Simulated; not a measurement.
The numbers below are computed, except where a source is named.
Rb2+, configuration [Ar] 3d9.75 4s2 4p5 5p0.25 (fractional occupations, a model configuration). Level of theory: Dirac Kohn-Sham, BLYP, spin-unpolarised, spherical densities, finite nucleus; open shells are shared between the two j in proportion to 2j + 1; Fermi nuclear charge, rms radius 4.2036 fm (a radial shooting solver on a logarithmic mesh with Libxc functionals).

Normalised radial functions P(r) = r R(r) (large component), r in bohr:

r           4p3/2    5p3/2
0.001568   0.0005   0.0002
0.002108   0.0009   0.0003
0.002811   0.0015   0.0006
0.00378    0.0027   0.0011
0.005082   0.0048   0.0019
0.006778   0.0082   0.0032
0.009113   0.0141   0.0056
0.01215    0.0236   0.0093
0.01634    0.0393   0.0155
0.02179    0.0628   0.0247
0.0293     0.0981   0.0386
0.0394     0.1458   0.0573
0.05255    0.2005   0.0788
0.07065    0.2521   0.0990
0.09422    0.2718   0.1067
0.1267     0.2229   0.0871
0.169      0.0789   0.0300
0.2272    -0.1524  -0.0612
0.3054    -0.3722  -0.1466
0.4073    -0.4272  -0.1644
0.5477    -0.2136  -0.0733
0.7305     0.2087   0.0980
0.9821     0.6555   0.2598
1.31       0.8748   0.2840
1.761      0.7804   0.1056
2.368      0.4847  -0.2140
3.158      0.2107  -0.4886
4.246      0.0559  -0.5507
5.663      0.0085  -0.3860
7.613      0.0005  -0.1596
10.15      0.0000  -0.0363
13.65      0.0000  -0.0035

4p3/2: eigenvalue -35.296 eV, 2 radial nodes at r = 0.189, 0.641 bohr, <r> = 1.62 bohr, 90 % of the charge inside 2.42 bohr. 5p3/2: eigenvalue -10.537 eV, 3 radial nodes at r = 0.188, 0.625, 1.96 bohr, <r> = 4.31 bohr, 90 % of the charge inside 6.21 bohr.

Timing: the run behind this needed 0.14 s of wall time on one thread (processor not recorded).
